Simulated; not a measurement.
One start relaxed at several levels (unnamed code in def2-TZVP; correlated levels with the program's default frozen cores; PBE unrestricted, r2SCAN unrestricted, B3LYP (VWN5) unrestricted, PBE0 unrestricted, CCSD(T) unrestricted): CH3 (charge +1), multiplicity 1.

```xyz
4

C      0.0034     0.0380    -0.0070
H      1.0873    -0.2132    -0.0312
H     -0.7225    -0.8540     0.0259
H     -0.3683     1.0292     0.0123
```
Charge +1, spin multiplicity 1.

CCSD(T) started from a stationary point reached with PBE0/def2-TZVP. Bonds are judged by distance (1.2 times the sum of covalent radii, 1.32 for bridging hydrogen, 1.5 where pieces are held stiffly; atoms across a flat four-ring of two O, N, S or halogen bridges, and doubly bridged s-block atoms, are not joined).

| level | first stationary point | lowering from it (kcal/mol) | final structure | point group | C–H bonds (Å) | lowest mode (cm⁻¹) | rough cost (core-s, shared machine) |
|---|---|---|---|---|---|---|---|
| PBE | minimum | 0.0 | same bonds | D3h | 1.101 | 1362 | 10 |
| r2SCAN | minimum | 0.0 | same bonds | D3h | 1.092 | 1403 | 20 |
| B3LYP (VWN5) | minimum | 0.0 | same bonds | D3h | 1.092 | 1409 | 10 |
| PBE0 | minimum | 0.0 | same bonds | D3h | 1.093 | 1404 | 10 |
| CCSD(T) | minimum | 0.0 | same bonds | D3h | 1.093 | 1423 | 80 (from a pre-relaxed start) |

No other multiplicity that converged ends lower.
PBE, r2SCAN, B3LYP (VWN5), PBE0: At the end point <S²> = 0.00.
CCSD(T): At the end point <S²> of the reference = 0.00.
